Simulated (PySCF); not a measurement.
PySCF input:

```python
from pyscf import gto, scf, dft

mol = gto.M(
    atom='''
    Al    0.51373138   -0.10586590    0.27596507
    C    -0.06661567    1.32950840   -0.95262906
    H    -0.92803417    1.84076126   -0.51366780
    H    -0.38376505    0.87718242   -1.89651772
    H     0.71765315    2.05903835   -1.15229376
    F    -0.63162976   -1.26419730    0.63230086
    ''',
    basis='def2-tzvpd',
    charge=-1,
    spin=0,
    verbose=4,
)

mf = dft.RKS(mol, xc='m062x').density_fit(auxbasis='def2-universal-jkfit')
mf.grids.level = 4
mf.conv_tol = 1e-9
mf.max_cycle = 100
mf.max_memory = 1500
mf.kernel()
if not mf.converged:
    mf = mf.newton()
    mf.kernel(mf.make_rdm1())
mf.analyze()
```

Q: Which total energy does the run end on?

A: -382.25185 Eh (M06-2X/def2-TZVPD).

This state (charge -1, singlet) is run at the relaxed geometry of the species with charge 0 and multiplicity 2.
